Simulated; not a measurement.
Consider the germylene formation by 1,1-elimination: `C[CH2][GeH2][NH2]` → `[GeH2]` + `CCN`.

Computed with an electronic-structure code on PBE0-D4/def2-TZVP structures; ΔE is electronic, products minus reactants. CCSD(T)/CBS adds triple-zeta CCSD(T) − MP2 to the extrapolated MP2 energy (def2 sets, frozen cores). Functionals use def2-TZVPP. For Ge outer-core shells are correlated without core-valence functions, which leaves a few kJ/mol of doubt a bond. Scalar relativity is left out up to krypton. Each species was taken in one conformer, which may not be the lowest.

`C[CH2][GeH2][NH2]`:

Cartesian coordinates in Å:
```
C 0.373 0.030 1.626
C -0.467 0.799 0.617
Ge -0.756 -0.198 -1.051
N 0.800 -0.718 -1.897
H 1.358 -0.217 1.219
H -0.106 -0.910 1.913
H 0.536 0.606 2.542
H 0.010 1.750 0.360
H -1.448 1.046 1.033
H -1.519 -1.502 -0.746
H -1.534 0.667 -2.061
H 1.407 0.043 -2.169
H 1.347 -1.396 -1.384
```

`[GeH2]`:

Cartesian coordinates in Å:
```
Ge 0.211 0.506 -0.508
H 0.111 -1.085 -0.485
H -0.321 0.579 0.993
```

`CCN`:

Cartesian coordinates in Å:
```
C 0.446 -0.339 0.915
C 0.352 0.097 -0.540
N -0.977 0.454 -1.008
H 1.474 -0.590 1.192
H -0.175 -1.220 1.100
H 0.104 0.457 1.584
H 0.732 -0.700 -1.187
H 1.008 0.957 -0.709
H -1.354 1.212 -0.451
H -1.611 -0.328 -0.896
```

```tsv
level	ΔE (kcal/mol)	difference from CCSD(T)/CBS
revPBE-D4	49.3	-5.1
B97M-V	53.2	-1.2
r2SCANh-D4	56.1	1.7
r2SCAN0-D4	56.4	2.0
ωB97X-V	54.0	-0.4
PBE	49.2	-5.2
revPBE	45.2	-9.2
PBE0	51.8	-2.6
r2SCANh	55.5	1.1
r2SCAN0	55.7	1.3
LC-ωPBE	56.0	1.6
CCSD(T)/def2-SVP	48.3	-6.1
HF/def2-TZVPP	45.6	-8.8
CCSD/def2-TZVPP	54.0	-0.4
SCS-MP2/def2-QZVPP	56.0	1.6
HF/CBS(def2)	45.1	-9.3
CCSD(T)/CBS	54.4	0
```

Largest T1 diagnostic among the species: 0.012.

From PBE to PBE0 (25 % exact exchange), in def2-TZVPP and without D4, ΔE moves by +2.7 kcal/mol. The D4 term adds +3.4 kcal/mol with B3LYP and +1.9 kcal/mol with PBE0; it sums over pairs of atoms, weighted by their polarisabilities, and B3LYP, whose exchange is more repulsive, gets the larger term.

CCSD(T)/CBS has its own doubt, a few kJ/mol and more with outer-core shells, so smaller differences from it don't rank the levels.

B3LYP here is the variant with VWN-RPA as its local correlation; programs differ in this.

Wall-clock times of runs on species here (3 to 13 atoms): revPBE-D4/def2-TZVPP single point (3 runs), 0.45 to 2.6 s each on 2 to 4 threads; PBE0-D4/def2-TZVPP single point (3 runs), 0.55 to 4 s each on 2 to 4 threads; r2SCANh-D4/def2-TZVPP single point (3 runs), 1.1 to 7.5 s each on 2 to 4 threads; LC-wPBE/def2-TZVPP single point, 3.4 s on 4 threads; PBE0-D4/def2-TZVP relaxation (3 runs), 2.7 to 30 s each on 2 to 4 threads; PBE0-D4/def2-TZVP vibrational analysis (3 runs), 3 s to 3.6 min each on 2 to 4 threads. The processor was Arm Neoverse V1 (where recorded). Some hosts were shared, so the times are rough. The program was a development build.
